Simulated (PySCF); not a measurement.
Delta-SCF ions had no search for a lower state. Excitations are Tamm–Dancoff values on a coarser integration grid. The basis has no diffuse functions, so Rydberg states are missing or too high.

Z-matrix (Å, degrees):
```
C
H 1 1.0941
H 1 1.0954 2 107.49
C 1 1.4891 2 111.03 3 -121.49
C 4 1.3271 1 125.44 2 -14.85
H 5 1.0832 4 121.39 1 -178.11
H 5 1.0857 6 117.09 4 179.95
H 4 1.0885 5 118.67 6 -0.29
Si 1 1.8864 2 108.33 3 116.02
H 9 1.4859 1 109.96 2 57.45
H 9 1.4877 10 108.78 1 -120.45
H 9 1.4887 10 109.05 11 -118.31
```
Charge 0, spin multiplicity 1.

**Question.** What brightest of the four lowest singlets (TDA), vertical ionisation energy (Delta-SCF), S1–T1 gap (TDA), total energy, dipole moment, S1 excitation (TDA), HOMO–LUMO gap and LUMO does PBE-D3(BJ)/def2-TZVP // PBE0-D3(BJ)/def2-TZVP in PySCF give?

**Answer.** 
```json
{
  "brightest of the four lowest singlets (TDA)": "6.70 eV",
  "vertical ionisation energy (Delta-SCF)": "9.17 eV",
  "S1–T1 gap (TDA)": "1.78 eV",
  "total_energy": "-11111.21 eV",
  "dipole_moment": "0.59 D",
  "S1 excitation (TDA)": "6.11 eV",
  "HOMO–LUMO gap": "5.23 eV",
  "LUMO": "-0.88 eV"
}
```
